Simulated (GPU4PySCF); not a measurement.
GPU4PySCF job for Cu(MeCN)4 (C₈H₁₂CuN₄), SMILES CC#[N]->[Cu+](<-[N]#CC)(<-[N]#CC)<-[N]#CC, charge +1, multiplicity 1, PBE-D3(BJ)/def2-TZVP. Geometry optimised at PBE-D3(BJ)/def2-TZVP. The spin state was assumed, not searched. The isomer is the one that the SMILES or the coordinates give; other isomers of the formula were not compared.

```python
import numpy as np
import cupy as cp
from pyscf import gto, lo
from gpu4pyscf import dft
from gpu4pyscf.properties import polarizability, raman as raman_tools
from pyscf.hessian import thermo

mol = gto.M(
    atom='''
    Cu    0.00144203    0.00075868   -0.00044031
    C     2.86404521   -1.26594757   -3.34422791
    C     1.95977821   -0.86500088   -2.28724588
    N     1.23488761   -0.54368706   -1.43995292
    H     2.73083416   -0.61786649   -4.22174050
    H     2.66449892   -2.30596197   -3.63806649
    H     3.90509701   -1.18809896   -3.00081791
    C     2.09687153   -0.42269733    4.05101077
    C     1.43519582   -0.28823403    2.77047309
    N     0.90444337   -0.18054860    1.74416495
    H     2.50128082    0.54769237    4.37128224
    H     2.92293059   -1.14363362    3.97581023
    H     1.38459267   -0.77749060    4.80901592
    C    -1.25152594    4.36205121   -0.62693311
    C    -0.85557121    2.98376926   -0.42882375
    N    -0.53831257    1.87889496   -0.27003873
    H    -1.04933033    4.66825908   -1.66285427
    H    -0.68986266    5.01812190    0.05268550
    H    -2.32556605    4.47940546   -0.42581926
    C    -3.71501679   -2.67647419   -0.07948172
    C    -2.54017504   -1.83102196   -0.05381336
    N    -1.59852819   -1.15315924   -0.03329809
    H    -4.58866920   -2.12079748    0.28896144
    H    -3.56053390   -3.55780948    0.55861398
    H    -3.91613302   -3.01298919   -1.10617735
    ''',
    basis='def2-TZVP',
    charge=1,
    spin=0,
    max_memory=12000,
    verbose=3,
)
mf = dft.RKS(mol, xc='pbe').density_fit(auxbasis='def2-universal-jkfit')
mf.disp = 'd3bj'
mf.grids.atom_grid = (99, 590)
mf.conv_tol = 1e-11
mf.max_cycle = 100
mf.kernel()
# [left out here: the lines that compute and print the analytic Hessian (its translational invariance restored by hand, since the grid's response is missing), thermochemistry and intensities]
```

Program output:

```
converged SCF energy = -2170.77071810616

WARN: DFTD3 does not support analytical Hessian, using finite difference


WARN: Mole.unit (angstrom) is changed to Bohr

temperature 298.1500 [K]
pressure 101325.00 [Pa]
Rotational constants [GHz] 0.37764 0.37760 0.37729
Symmetry number 1
Zero-point energy (ZPE) 0.18075 [Eh]   474560.295 [J/mol]
                           tot       elec      trans        rot        vib
Entropy [J/mol/K]       650.634      0.000    176.446    138.312    335.876
Cv [J/mol/K]            244.479      0.000     12.472     12.472    219.536
Cp [J/mol/K]            252.794      0.000     20.786     12.472    219.536
Internal energy [J/mol]                      3718.434   3718.434 516573.772
Internal energy [Eh]   -2170.57113  -2170.77072
Enthalpy [J/mol]                             6197.391   3718.434 516573.772
Enthalpy [Eh]          -2170.57019
Gibbs free energy [J/mol]                  -46409.892 -37519.185 416432.227
Gibbs free energy [Eh] -2170.64407
mode   freq/cm-1   IR/(km/mol)
   1      -10.62         0.002
   2       -7.24         0.003
   3       -6.52         0.002
   4        6.26         0.003
   5       24.00         0.001
   6       24.00         0.001
   7       30.38         8.624
   8       30.38         8.611
   9       30.39         8.609
  10       85.61         0.000
  11       85.64         0.000
  12       85.67         0.000
  13      152.83         0.314
  14      152.85         0.154
  15      153.07         9.343
  16      153.09         9.269
  17      153.14         9.393
  18      226.06         0.000
  19      236.20         3.460
  20      236.43         3.458
  21      236.65         3.465
  22      379.68         0.000
  23      379.69         0.000
  24      379.69         0.000
  25      390.00         1.219
  26      390.03         1.209
  27      390.04         1.212
  28      390.38         0.005
  29      390.39         0.015
  30      943.26         7.569
  31      943.28         7.573
  32      943.30         7.618
  33      952.43         0.000
  34     1009.14         0.009
  35     1009.15         0.020
  36     1009.19         0.002
  37     1009.35         1.490
  38     1009.36         2.609
  39     1009.39         8.179
  40     1009.42         7.081
  41     1009.43         6.021
  42     1352.36         1.654
  43     1352.36         1.666
  44     1352.36         1.664
  45     1353.63         0.000
  46     1408.76         0.581
  47     1408.76         0.256
  48     1408.82        32.373
  49     1408.90         9.930
  50     1408.92        15.412
  51     1409.03         3.743
  52     1409.08        27.299
  53     1409.09        21.259
  54     2287.95         1.206
  55     2287.98         1.238
  56     2288.00         1.208
  57     2300.82         0.000
  58     2986.17         0.401
  59     2986.19         0.036
  60     2986.24         0.422
  61     2986.27         0.447
  62     3062.36         0.933
  63     3062.40         0.947
  64     3062.41         0.858
  65     3062.41         0.725
  66     3062.43         0.728
  67     3062.43         1.188
  68     3062.45         0.889
  69     3062.46         1.357
max |gradient| / (hartree/bohr): 3.56101603881517e-05
APT charges: [ 0.1189 -0.0089  0.0845 -0.0213  0.0554  0.0554  0.0555 -0.0091  0.0849
 -0.0221  0.0555  0.0555  0.0555 -0.0085  0.0844 -0.022   0.0555  0.0555
  0.0554 -0.01    0.0855 -0.0225  0.0556  0.0557  0.0557]
```

The run converged. Three modes come out imaginary, at 7 to 11 cm⁻¹ in size. Like the fourth mode, they are nearly free rotations of the methyl groups, so soft that numerical noise can set their sign: they don't show whether the end point is a minimum. The thermochemistry leaves the three out, which lowers the entropy and raises the Gibbs free energy. Treating the fourth as a harmonic vibration, and taking a symmetry number of 1 for a nearly tetrahedral complex, push the other way, so neither value is reliable.
